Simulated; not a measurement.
Species: the thorium ion Th20+. Configuration: [Xe] 4f14 5d2.

Method: scalar-relativistic Kohn-Sham, LDA (Slater exchange, VWN5 correlation), spin-polarised, spherical densities, finite nucleus; open shells are filled with parallel spins first (spin-orbit coupling, left out, can overturn this in heavy ions); Fermi nuclear charge, rms radius 5.7848 fm; computed with a radial shooting solver on a logarithmic mesh with Libxc functionals.

Energy parts (eV):
total: -715105.65
kinetic: 832957.84
electron-nucleus: -1772933.89
Hartree: 236393.62
exchange-correlation: -11523.23

Orbitals (lengths in bohr, moments of r in powers of bohr):
| orbital | occ. | eigenvalue (eV) | <r> | <1/r> | <r^4> |
|---|---|---|---|---|---|
| 1s up | 1 | -110266.7 | 0.01411 | 117.8 | 2.206e-07 |
| 1s down | 1 | -110266.7 | 0.01411 | 117.8 | 2.206e-07 |
| 2s up | 1 | -20807.03 | 0.05926 | 27.76 | 0.00003052 |
| 2s down | 1 | -20806.54 | 0.05926 | 27.76 | 0.00003052 |
| 2p up | 3 | -17504.17 | 0.05487 | 23.48 | 0.00002714 |
| 2p down | 3 | -17503.73 | 0.05487 | 23.48 | 0.00002714 |
| 3s up | 1 | -5533.705 | 0.1528 | 10.26 | 0.001078 |
| 3s down | 1 | -5533.429 | 0.1528 | 10.26 | 0.001077 |
| 3p up | 3 | -4610.743 | 0.1565 | 9.047 | 0.001262 |
| 3p down | 3 | -4610.453 | 0.1565 | 9.047 | 0.001262 |
| 3d up | 5 | -3779.735 | 0.1421 | 8.419 | 0.0009702 |
| 3d down | 5 | -3779.337 | 0.1421 | 8.419 | 0.0009702 |
| 4s up | 1 | -1701.804 | 0.3311 | 4.483 | 0.02185 |
| 4s down | 1 | -1701.304 | 0.3311 | 4.483 | 0.02184 |
| 4p up | 3 | -1398.572 | 0.3552 | 3.971 | 0.02983 |
| 4p down | 3 | -1398.061 | 0.3551 | 3.971 | 0.02979 |
| 4d up | 5 | -1083.588 | 0.3681 | 3.594 | 0.03722 |
| 4d down | 5 | -1082.988 | 0.3680 | 3.595 | 0.03713 |
| 4f up | 7 | -746.4458 | 0.3642 | 3.260 | 0.04227 |
| 4f down | 7 | -745.7984 | 0.3639 | 3.262 | 0.04201 |
| 5s up | 1 | -676.8910 | 0.6698 | 2.093 | 0.3419 |
| 5s down | 1 | -674.4347 | 0.6688 | 2.098 | 0.3404 |
| 5p up | 3 | -576.2307 | 0.7346 | 1.860 | 0.4994 |
| 5p down | 3 | -573.4682 | 0.7338 | 1.863 | 0.4980 |
| 5d up | 2 | -463.9267 | 0.8129 | 1.638 | 0.7696 |
| 5d down | 0 | -461.0118 | 0.8126 | 1.640 | 0.7703 |

The highest occupied level is 5d up at -463.93 eV. Summed over all electrons, <r^2> = 11.41 bohr^2, which gives a Langevin (diamagnetic) susceptibility term of -9.04 x 10^-6 cm^3/mol.

Time and hardware: the run behind this needed 0.27 s of wall time on one thread (processor not recorded).
